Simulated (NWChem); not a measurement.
```json
[
 {"": "A", "SMILES": "[F][Ge]([F])([F])[GeH3]", "formula": "Ge2H3F3", "geometry optimised at": "PBE0/def2-SVP"},
 {"": "B", "SMILES": "FC(=C)C=C=C", "formula": "C5H5F", "geometry optimised at": "PBE-D3(BJ)/def2-SVP"},
 {"": "C", "SMILES": "[NH]([Al]([F])[F])C", "formula": "CH4AlF2N", "geometry optimised at": "PBE-D3(BJ)/def2-SVP"},
 {"": "D", "SMILES": "C1C(Br)C1", "formula": "C3H5Br", "geometry optimised at": "PBE0/def2-SVP"}
]
```

**Question.** Rank by dipole moment, lowest first, as NWChem gives it at B3LYP/def2-SVP. Flexible species stand in one conformer each, which need not be the lowest.

**Answer.** B (1.32 D), D (1.73 D), C (2.58 D), A (3.99 D)
